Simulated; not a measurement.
`CN[BH][GeH3]` + CH₃OH → `C[O][GeH3]` + `BNC`  (cleavage of the Ge–B bond)

Program: an electronic-structure code. Geometries: PBE0-D4/def2-TZVP. ΔE: electronic, gas phase. CCSD(T)/CBS is the MP2 limit (def2-TZVPP, def2-QZVPP) plus CCSD(T) − MP2 in def2-TZVPP, frozen cores. This one scheme is used for every species. For Ge outer-core shells are correlated without core-valence functions, which leaves a few kJ/mol of doubt a bond. Scalar relativity is left out up to krypton. Each species was taken in one conformer, which may not be the lowest.

```
       species  MP2/CBS(def2) energy (Eh)
`CN[BH][GeH3]`                -2198.42160
         CH₃OH                 -115.58363
  `C[O][GeH3]`                -2192.88549
         `BNC`                 -121.13042
```

**Question.** Work out ΔE.

**Answer.** ΔE = (-2192.88549) + (-121.13042) − (-2198.42160) − (-115.58363) = -0.01068 Eh = -28.0 kJ/mol. CCSD(T)/CBS gives -23.7 kJ/mol.

Largest T1 diagnostic among the species: 0.013.

In def2-TZVPP, CCSD(T) changes the Hartree–Fock value by +22.5 kJ/mol (the triples alone add +1.6 kJ/mol) and MP2 changes it by +18.2 kJ/mol.

Wall-clock times of runs on species here (6 to 12 atoms): PBE0-D4/def2-TZVPP single point (4 runs), 0.85 to 4.2 s each on 2 to 4 threads; CCSD(T)/def2-QZVPP single point, 87 s on 2 threads. They ran on Arm Neoverse V2 or Intel Xeon Platinum 8259CL (where recorded). Some hosts were shared with other jobs. The program was a development build.
